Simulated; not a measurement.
Results of a calculation; reference values are marked as such.
Charge is removed step by step from the 4s down level of neutral radon, starting from [Ar] 3d10 4s(up 1, down 1) 4p6 4d10 4f14 5s2 5p6 5d10 6s2 6p6. Level of theory: scalar-relativistic Kohn-Sham, PBE, spin-polarised, spherical densities, finite nucleus; Fermi nuclear charge, rms radius 5.6915 fm (a radial shooting solver on a logarithmic mesh with Libxc functionals).

removed (e),E - E(0) (eV),eigenvalue (eV),E minus straight line (eV)
0,0.000,-1049.4,0.000
0.1,104.96,-1052.7,-1.533
0.2,210.26,-1056.1,-2.731
0.3,315.90,-1059.4,-3.592
0.4,421.87,-1062.8,-4.114
0.5,528.19,-1066.3,-4.294
0.6,634.85,-1069.7,-4.130
0.7,741.85,-1073.2,-3.621
0.8,849.20,-1076.7,-2.765
0.9,956.91,-1080.2,-1.558
1,1065.0,-1083.7,0.000

Removing the whole electron costs 1065.0 eV by Delta-SCF, against 1049.4 eV from minus the eigenvalue at the starting occupation. Slater's transition state (half an electron removed) gives 1066.3 eV. Integrating minus the eigenvalue over the occupation (Janak's theorem) gives 1066.4 eV. In this scalar-relativistic scheme the density is built from large components alone, so the theorem holds only approximately. The mean slope of the eigenvalue, de/dn, is 34.4 eV per electron.

Timing: 11 timed runs behind this took 0.37 to 0.38 s of wall time each (median 0.37 s), on one thread (processor not recorded).
